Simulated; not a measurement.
Consider the redistribution: `FCBCF` + `[F][GeH2][Br]` → `FBCF` + `F[CH2][GeH2][Br]`.

Computed with an electronic-structure code on PBE0-D4/def2-TZVP structures; ΔE is electronic, products minus reactants. CCSD(T)/CBS is the MP2 limit (def2-TZVPP, def2-QZVPP) plus CCSD(T) − MP2 in def2-TZVPP, frozen cores. DFT in def2-TZVPP. B3LYP here is the variant with VWN-RPA as its local correlation; programs differ in this. For Br, Ge outer-core shells are correlated without core-valence functions, which leaves a few kJ/mol of doubt a bond. Scalar relativity is left out up to krypton. Each species was taken in one conformer, which may not be the lowest.

`FCBCF`:

Z-matrix (Å, degrees):
```
C
B 1 1.551
F 1 1.386 2 115.0
H 1 1.100 2 109.8 3 122.6
H 1 1.100 2 109.8 3 -122.6
C 2 1.554 1 120.4 3 -180.0
H 2 1.196 1 121.8 3 0.0
F 6 1.391 2 114.6 1 0.0
H 6 1.100 2 110.1 1 -122.1
H 6 1.100 2 110.1 1 122.1
```

`[F][GeH2][Br]`:

```xyz
5

F     0.107    0.309   -1.671
Ge   -0.176    0.007    0.009
Br    1.874   -0.275    0.981
H    -0.965   -1.300    0.100
H    -0.841    1.259    0.581
```

`FBCF`:

Z-matrix (Å, degrees):
```
C
B 1 1.564
F 1 1.381 2 114.5
H 1 1.100 2 109.5 3 122.4
H 1 1.100 2 109.5 3 -122.4
F 2 1.316 1 120.9 3 -0.0
H 2 1.200 1 120.7 3 -180.0
```

`F[CH2][GeH2][Br]`:

```xyz
8

F    -1.918   -0.647    0.358
C    -0.832    0.169    0.627
Ge    0.636   -0.260   -0.616
Br    2.351    1.180   -0.033
H    -0.513    0.006    1.659
H    -1.135    1.212    0.508
H     0.262    0.031   -2.074
H     1.149   -1.692   -0.430
```

| level | ΔE (kcal/mol) |
| --- | --- |
| B3LYP-D4 | -12.4 |
| ωB97M-V | -12.3 |
| BLYP | -12.0 |
| MP2/def2-QZVPP | -13.4 |

**Question.** What does CCSD(T)/CBS give? (An estimate is asked.)

**Answer.** Computed: -13.5 kcal/mol. The listed levels differ from it by 1.1, 1.2, 1.5, 0.1 kcal/mol.

Largest T1 diagnostic among the species: 0.012.

At CCSD(T), def2-SVP lies −1.7 kcal/mol from the extrapolated value and def2-TZVPP −0.3 kcal/mol. Leaving LDA and LC-ωPBE aside and taking each functional with its dispersion term where it has one, the values, not all of them listed here, spread over 2.4 kcal/mol, from PBE-QIDH to B97M-V. LDA lies −0.8 kcal/mol from PBE without D4.

CCSD(T)/CBS has its own doubt, a few kJ/mol and more with outer-core shells, so smaller differences from it don't rank the levels.

Wall-clock times of runs on species here (5 to 10 atoms): LC-wPBE/def2-TZVPP single point (3 runs), 1.6 to 4.2 s each; B3LYP-D4/def2-TZVPP single point (4 runs), 2.2 to 3.8 s each; B97M-V/def2-TZVPP single point (4 runs), 5.5 to 15 s each; wB97M-V/def2-TZVPP single point (4 runs), 7 to 11 s each; PBE0-D4/def2-TZVP relaxation (4 runs), 12 to 24 s each; PBE0-D4/def2-TZVP vibrational analysis (4 runs), 57 s to 3.5 min each. They ran on 2 to 4 threads of Arm Neoverse V1 or Arm Neoverse V2 (where recorded). Some hosts were shared with other jobs. The program was a development build.
